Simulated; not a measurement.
Reaction (substitution at a C–Sn bond): `F[C](F)(F)[Sn]([Cl])([Cl])[Cl]` + CH₃NH₂ → `CNC(F)(F)F` + `[Cl][SnH]([Cl])[Cl]`

Isolated molecules relaxed with PBE0-D4/def2-TZVP; ΔE leaves out vibrations. CCSD(T)/CBS is the MP2 limit (def2-TZVPP, def2-QZVPP) plus CCSD(T) − MP2 in def2-TZVPP, frozen cores. Functionals use def2-TZVPP. Elements past krypton have def2 core potentials. For Sn outer-core shells are correlated without core-valence functions, which leaves a few kJ/mol of doubt a bond.

(1) Is it downhill or uphill in electronic energy at CCSD(T)/CBS, and by how much? (Estimate.)

(2) What do these levels give: BHLYP-D4, ωB97M-V, B2PLYP, BHLYP, HF/def2-SVP, CCSD/def2-SVP? (Estimate.)

Largest T1 diagnostic among the species: 0.012.

Answers

(1) The program gave: Downhill: ΔE = -0.52 eV.

(2) The program gave: BHLYP-D4 -0.62, ωB97M-V -0.58, B2PLYP -0.53, BHLYP -0.68, HF/def2-SVP -1.03, CCSD/def2-SVP -0.81 eV.

From PBE to PBE0 (25 % exact exchange), in def2-TZVPP and without D4, ΔE moves by −0.16 eV. Leaving LDA and LC-ωPBE aside and taking each functional with its dispersion term where it has one, the values, not all of them listed here, spread over 0.34 eV, from PBE-QIDH to BLYP-D4. LDA lies −0.23 eV from PBE without D4. At CCSD(T), def2-SVP lies −0.26 eV from the extrapolated value and def2-TZVPP −0.05 eV.

Wall times of runs on species here: PBE0-D4/def2-TZVP vibrational analysis (4 runs), 25 s to 2.9 min each. They ran on 2 to 4 threads of various AMD EPYC, Arm Neoverse and Intel Xeon processors (where recorded), plus one NVIDIA H100 GPU for one of the runs. Some shared hosts and GPUs; development build.
